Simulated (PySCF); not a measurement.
H5NOSi (SMILES N[SiH2]O), singlet, at a GFN2-xTB geometry.

Here is a job for PySCF.
```python
from pyscf import gto, scf, dft, solvent

mol = gto.Mole()
mol.atom = '''
    Si   -0.35641724   -0.32217992   -0.00798743
    N     1.31618950   -0.68889657    0.11856350
    O    -0.58164230    1.29621129   -0.09941521
    H    -0.99155770   -0.83851028    1.20163265
    H    -0.83248238   -0.95406434   -1.23569474
    H     1.90578186   -0.49953421   -0.67575280
    H     1.79894188   -0.42192447    0.96123286
    H    -1.45103042    1.67713785   -0.17421673
'''
mol.basis = '6-31g'
mol.verbose = 4
mol.build()

mf = dft.RKS(mol)
mf.xc = 'pbe0'
mf = mf.PCM()
mf.with_solvent.method = 'IEF-PCM'
mf.with_solvent.eps = 7.4257
mf.kernel()
```

Problem. What does this run give for the nuclear repulsion energy, dipole moment, HOMO-LUMO gap, Mulliken (on the basis functions themselves) charges in atom order?

Solution. 
The nuclear repulsion energy comes out as 120.4419 Eh. The dipole moment comes out as 1.03 D, the HOMO-LUMO gap comes out as 8.87 eV and the Mulliken (on the basis functions themselves) charges in atom order comes out as Si1 1.00, N2 -1.02, O3 -0.85, H4 -0.14, H5 -0.14, H6 0.36, H7 0.36, H8 0.43.

Problem. Roughly what does it cost on one core?

Solution. around 17 core-seconds (rough).
